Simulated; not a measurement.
I, 53 electrons, occupied as [Kr] 4d10 5s2 5p5. All-electron calculation, Dirac Kohn-Sham, PBE, spin-unpolarised, spherical densities, point nucleus; open shells fill j = l - 1/2 first. Program: a radial shooting solver on a logarithmic mesh with Libxc functionals.

Unscreened Slater integrals over Kohn-Sham orbitals (cm^-1). Large and small components are both included.

integral,value
"F0(5p3/2,5p3/2)",78844
"F2(5p3/2,5p3/2)",41554
"F0(5p3/2,5p1/2)",80794
"G2(5p3/2,5p1/2)",42424
"F0(5p3/2,5s1/2)",87558
"G1(5p3/2,5s1/2)",55570
"F0(5p3/2,4d5/2)",100700
"F2(5p3/2,4d5/2)",25437
"G1(5p3/2,4d5/2)",7555.3
"G3(5p3/2,4d5/2)",6963.8
"F0(5p1/2,5p1/2)",82920
"F0(5p1/2,5s1/2)",90368
"G1(5p1/2,5s1/2)",59591
"F0(5p1/2,4d5/2)",105310
"G3(5p1/2,4d5/2)",8113.2
"F0(5s1/2,5s1/2)",100530
"F0(5s1/2,4d5/2)",123840
"G2(5s1/2,4d5/2)",14879
"F0(4d5/2,4d5/2)",214000
"F2(4d5/2,4d5/2)",108220
"F4(4d5/2,4d5/2)",71776

Run time: the run behind this took 0.12 s on one thread (processor not recorded).
